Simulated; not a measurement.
Results of a calculation; reference values are marked as such.
Species: Md+. Configuration: [Rn] 5f13 7s1 (the NIST ground configuration). Code: a radial shooting solver on a logarithmic mesh with Libxc functionals. Model: scalar-relativistic Kohn-Sham, LDA (Slater exchange, Perdew-Wang correlation), spin-polarised, spherical densities, point nucleus; open shells are filled with parallel spins first (spin-orbit coupling, left out, can overturn this in heavy ions); hard spherical wall at 2.5 bohr.

Normalised radial functions P(r) = r R(r), r in bohr:

r          6s down  5f down  6d down
0.0007498   0.0793   0.0000   0.0000
0.001119    0.0987   0.0000   0.0000
0.001682    0.1200   0.0000   0.0001
0.00253     0.1394   0.0000   0.0002
0.003804    0.1500   0.0000   0.0007
0.005675    0.1402   0.0000   0.0019
0.008534    0.0940   0.0001   0.0055
0.01283    -0.0007   0.0006   0.0148
0.01915    -0.1271   0.0024   0.0371
0.02879    -0.2172   0.0094   0.0859
0.0433     -0.1386   0.0333   0.1689
0.06511     0.1418   0.1019   0.2524
0.09713     0.3026   0.2504   0.2161
0.1461     -0.0601   0.4663  -0.0607
0.2197     -0.4200   0.5407  -0.3519
0.3277      0.1513   0.1724  -0.1192
0.4928      0.5736  -0.5689   0.4668
0.741      -0.3960  -1.0374   0.3404
1.114      -1.1004  -0.9137  -0.5566
1.662      -0.6881  -0.5260  -1.0413
2.5        0.0000  0.0000  0.0000

6s down: eigenvalue -47.021 eV, 5 radial nodes at r = 0.0128, 0.0541, 0.140, 0.305, 0.650 bohr, <r> = 1.21 bohr, 90 % of the charge inside 1.70 bohr. 5f down: eigenvalue 12.508 eV, 1 radial node at r = 0.363 bohr, <r> = 1.02 bohr, 90 % of the charge inside 1.59 bohr. 6d down (empty): eigenvalue 33.532 eV, 3 radial nodes at r = 0.136, 0.356, 0.880 bohr, <r> = 1.53 bohr, 90 % of the charge inside 2.03 bohr.

Run time: the calculation behind this took 0.49 s of wall time on one thread (processor not recorded).
